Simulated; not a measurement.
Input (SVWN5/def2-TZVPD):

Input:
```yaml
crystal:
  periodic: [false, false, false]
  atoms:
    - {symbol: Ca, position_ang: [-0.00000000, -0.00000000, -1.12308380]}
    - {symbol: Cl, position_ang: [0.00000000, 0.00000000, 1.32127506]}
basis:
  gaussian:
    orbitals: def2-TZVPD
hamiltonian:
  xc: {name: SVWN5}
total_charge: 1
```

End of the output:

```
WARN dft: RAYON_NUM_THREADS=1 ignored (pool sized by the plan → 1); use --threads N
Functional definition: SVWN5
integrals: 0.02 GiB planned
647 factors; their error is unknown
mean field: 0.17 GiB planned
mean field evaluation 1: about -30856.9023 eV, gradient 6.1e1 eV
mean field evaluation 2: about -30593.3733 eV, gradient 2.3e2 eV
mean field evaluation 4: about -30865.7902 eV, gradient 1.5e1 eV
mean field evaluation 8: about -30866.4267 eV, gradient 7.9e-2 eV
mean field evaluation 16: about -30866.3839 eV, gradient 2.1e-5 eV
mean field -30866.38392150 eV, -1134.3186871286 hartree, gradient 2.1e-5 eV, S^2 0.000000; 0 other end points of the search recorded, 0 dependent functions left out
reference -30866.38396894 eV, -1134.3186888720 hartree; 18, 18 occupied and 64, 64 virtual orbitals, 647 factors
Total energy: -30866.38396894 eV, -1134.3186888720 hartree
```
